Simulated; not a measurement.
An input meant for [Dy(H2O)6]3+ (DyO6H12³⁺) (charge 3, sextet).

```yaml
crystal:
  periodic: [false, false, false]
  atoms:
    - {symbol: Dy, position_ang: [0.001527, -0.000499, 0.001828]}
    - {symbol: O, position_ang: [0.147644, 0.206788, 2.313517]}
    - {symbol: H, position_ang: [0.127316, 1.031562, 2.854759]}
    - {symbol: H, position_ang: [0.245727, -0.514269, 2.979978]}
    - {symbol: O, position_ang: [-0.149659, -0.204702, -2.310162]}
    - {symbol: H, position_ang: [-0.246562, 0.517831, -2.975718]}
    - {symbol: H, position_ang: [-0.133853, -1.028918, -2.853248]}
    - {symbol: O, position_ang: [2.313684, 0.148881, -0.200037]}
    - {symbol: H, position_ang: [2.978649, 0.249542, 0.522379]}
    - {symbol: H, position_ang: [2.856878, 0.127154, -1.023464]}
    - {symbol: O, position_ang: [-2.311333, -0.149946, 0.194465]}
    - {symbol: H, position_ang: [-2.858643, -0.132612, 1.015721]}
    - {symbol: H, position_ang: [-2.972648, -0.247458, -0.531485]}
    - {symbol: O, position_ang: [-0.197947, 2.311509, -0.155146]}
    - {symbol: H, position_ang: [-1.020933, 2.856087, -0.139467]}
    - {symbol: H, position_ang: [0.525831, 2.975011, -0.254031]}
    - {symbol: O, position_ang: [0.198645, -2.312567, 0.158943]}
    - {symbol: H, position_ang: [-0.525577, -2.975798, 0.257556]}
    - {symbol: H, position_ang: [1.021254, -2.857597, 0.143602]}
basis:
  gaussian: {orbitals: def2-SVP}
total_charge: 3
magnetization: {spin_polarized: true, initial_magnetization: 6}
hamiltonian: {xc: {name: SVWN5}}
output: {forces: true}
```

```sh
$ dft run in.yaml --threads 4 --pin off --events-out ev --progress --plain --max-ram 9574MiB
```

Shortened log:

```
Error: a molecule whose nuclei and cores have a total charge of 98 cannot have a net charge of 3 together with 6 unpaired electrons
```

(1) Something in this input is off. What?

Results:

(1) The number of unpaired electrons doesn't fit the electron count. The input was rejected before any iteration.

Timing: the calculation behind this (19 atoms in its input) lasted 0.05 s of wall time on 4 threads of Intel Xeon. The host was shared, and the program was a development build.
